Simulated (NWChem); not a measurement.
# C2H2BFO2; SMILES O1B(OC=C1)F

Results from NWChem. Medium grid unless said otherwise, to which SCAN and Minnesota functionals are sensitive. Structure relaxed at the PBE0/def2-SVP level.

For level M05-2X/def2-SVP:

```yaml
highest occupied level (eV): -8.43
orbital gap (eV): 10.08
dipole (D): 2.58
```

How do the values read with level PBE0/def2-SVP instead?


| Property | Value |
|---|---|
| highest occupied level (eV) | -7.12 |
| orbital gap (eV) | 7.65 |
| dipole (D) | 2.43 |
